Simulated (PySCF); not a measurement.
What settings do to a single point of Bi(CH3)2F3

The sound run of Bi(CH3)2F3 (singlet) uses PySCF 2.14.0, RKS PBE, Bi def2-SVP with ECP60, C def2-SVP, H def2-SVP, F def2-SVP; non-relativistic Hamiltonian with scalar-relativistic core potentials where named; density fitting; no spin-orbit coupling, grid (50, 194), threshold 1e-8 Eh and 55 cycles, at the relaxed geometry:

```xyz
12

Bi    0.0000    0.0000    0.0000
C     0.0000    0.0000    2.2559
H    -0.7803    0.7340    2.5184
H    -0.2455   -1.0428    2.5184
H     1.0258    0.3087    2.5184
C     0.0000    0.0000   -2.2559
H    -0.7803    0.7340   -2.5184
H     1.0258    0.3087   -2.5184
H    -0.2455   -1.0428   -2.5184
F     2.0059    0.5872    0.0000
F    -1.5115    1.4436    0.0000
F    -0.4944   -2.0308    0.0000
```

There Bi1 has a Mulliken charge of 1.11 e and the dipole about the centre of mass is 0.00 D. Each run below changes one thing and starts from free metal ions and neutral atoms unless it says otherwise; with 55 cycles, smearing, a level shift and second-order steps follow where DIIS fails, and their cycles count. Energy shifts count from the sound run.

```json
{"change": "threshold 0.001", "outcome": "converged", "cycles": "4", "energy shift (eV)": "0.0055", "largest force component (eV/Å)": "0.10", "charge on Bi1 (e)": "1.14", "dipole about the centre of mass (D)": "0.00"}
{"change": "start from a density of up to 30 smeared cycles (not counted)", "outcome": "converged", "cycles": "7", "energy shift (eV)": "0.0000", "largest force component (eV/Å)": "0.02", "charge on Bi1 (e)": "1.11", "dipole about the centre of mass (D)": "0.00"}
```

**Question.** One further run converged with energy shift (eV) 263.79, largest force component (eV/Å) 1217.60, charge on Bi1 (e) 2.19, dipole about the centre of mass (D) 5.03. Which change was it?
A. grid (99, 590)
B. F10 put 0.8 Å from Bi1, limit 96 cycles
C. cycle limit 5

**Answer.** B.

**Question.** And the other changes listed?

**Answer.** 
```csv
change,outcome,cycles,energy shift (eV),largest force component (eV/Å),charge on Bi1 (e),dipole about the centre of mass (D)
cycle limit 5,not converged,5,–,–,–,–
"grid (99, 590)",converged,9,0.0129,0.01,1.11,0.00
```

Unsound on purpose, so not properties of the compound: F10 put 0.8 Å from Bi1, limit 96 cycles.

Forces carry noise of the integration grid, about 0.01 to 0.03 eV/Å.

No frequency check is given that shows the relaxed geometry to be a minimum, and it was reached by following one of several unstable modes of a saddle point.

Time and hardware: 7 timed runs behind this (inputs of 12 atoms; 1 unconverged or failed) lasted 2.5 s to 2.2 min of wall time each (median 14 s), on 2 threads of AMD EPYC 7R43 (Zen 3). The hosts were shared with other jobs.
